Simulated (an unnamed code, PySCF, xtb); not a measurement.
Reaction R1 → P1, each structure at its B3LYP-D3(BJ)/def2-TZVP stationary point, reached from a drawn start; harmonic modes at that level show minima.
R1, Ge2H9NO (SMILES N.[GeH3][O][GeH3]) (charge 0, multiplicity 1):
```xyz
13

O      0.40162     0.28812     0.14794
Ge    -1.19397     0.06809     0.94857
H     -1.35233    -1.41332     1.30774
H     -2.28343     0.57538    -0.00236
H     -1.16122     0.93082     2.23489
Ge     1.74877     1.29938     0.73614
H      1.28469     2.76653     0.83130
H      2.86459     1.13448    -0.30648
H      2.19979     0.79672     2.12212
N     -0.83276    -1.59068    -1.82709
H     -0.04114    -1.02610    -1.53344
H     -0.51946    -2.55051    -1.91044
H     -1.11537    -1.27901    -2.74870
```
P1, Ge2H9NO (SMILES [NH2][GeH3].[OH][GeH3]) (charge 0, multiplicity 1):
```xyz
13

Ge    -0.407    -1.629    -0.898
H     -0.706    -2.797    -1.856
H     -1.067    -0.345    -1.465
H     -1.020    -1.906     0.486
N      1.429    -1.539    -0.705
H      1.697    -0.703    -0.199
H      1.929    -1.572    -1.584
Ge    -0.522     2.097     0.834
H     -0.115     2.576    -0.561
H     -0.338     3.199     1.896
H     -1.963     1.558     0.866
O      0.628     0.754     1.176
H      0.455     0.307     2.010
```

P less R. No zero-point or thermal terms; no spin–orbit coupling. One arrangement of each flexible species, with no search for the lowest. No counterpoise correction.

Correlated levels freeze the cores. In cc and def2 sets filled d and f shells under p-block atoms count as core.

Codes used: unnamed code (Gaussian orbitals); PySCF for the D3/D4 terms; xtb for the GFN methods. Each number belongs to the level named beside it.

```tsv
level	reaction energy (meV)
GFN2-xTB	24.1
HF/aug-cc-pVDZ	363.7
PBE/def2-TZVPPD	300.2
BLYP-D4/def2-TZVPPD	345.6
revPBE-D4/def2-TZVPPD	293.6
r2SCAN-D4/def2-TZVPPD	339.8
B3LYP-D3(BJ)/def2-TZVPPD	(withheld)
MP2/aug-cc-pVDZ	(withheld)
SCS-MP2/aug-cc-pVDZ	(withheld)
```

Some entries are withheld; supply them.


- B3LYP-D3(BJ)/def2-TZVPPD, reaction energy (meV): 339.3
- MP2/aug-cc-pVDZ, reaction energy (meV): 380.1
- SCS-MP2/aug-cc-pVDZ, reaction energy (meV): 387.3

The unnamed code is a program for electronic structure.
